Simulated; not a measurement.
The numbers below are computed, except where a source is named.
Ho, 67 electrons, occupied as [Xe] 4f11 6s1.75 6p0.25 (fractional occupations, a model configuration). Level of theory: scalar-relativistic Kohn-Sham, Wu-Cohen GGA, spin-polarised, spherical densities, point nucleus; open shells are filled with parallel spins first (spin-orbit coupling, left out, can overturn this in heavy ions) (a radial shooting solver on a logarithmic mesh with Libxc functionals).

X-ray form factor f0, the Fourier transform of the density (f0(0) = 67):

sin(theta)/lambda (1/angstrom),f0 (electrons)
0.05,65.669
0.1,62.756
0.15,59.447
0.2,56.024
0.25,52.555
0.3,49.161
0.4,43.015
0.5,37.899
0.6,33.638
0.8,26.936
1,22.152
1.25,18.290
1.5,15.856
2,12.334

Run time: the calculation behind this took 0.68 s on one thread of Intel Xeon Platinum 8259CL. The host was shared with other jobs, which can slow a run.
